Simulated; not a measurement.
Results at the PBE0-D4/def2-TZVP geometry: HOMO energy (PBE0/def2-TZVPP) -6.99 eV; ideal-gas entropy at 298 K and 1 bar (rigid rotor, harmonic PBE0-D4/def2-TZVP) 315 J/(mol·K); HOMO–LUMO gap (PBE/def2-TZVPP) 2.97 eV.

(1) Which molecule gave them?
A. `F[C]1=C[BH][AlH]1`
B. `F[SiH2]C=S`
C. `NC(=O)S`
D. `O[B](Cl)[GaH2]`

Results:

(1) A. The others give `O[B](Cl)[GaH2]`: -7.65, 338, 3.93; `F[SiH2]C=S`: -6.85, 319, 1.60; `NC(=O)S`: -7.75, 296, 5.40.

Wall times of runs on species here: PBE0-D4/def2-TZVP vibrational analysis (4 runs), 44 s to 2.4 min each. They ran on 2 to 4 threads of Arm Neoverse V1 or Arm Neoverse V2 (where recorded). Some shared hosts; development build.
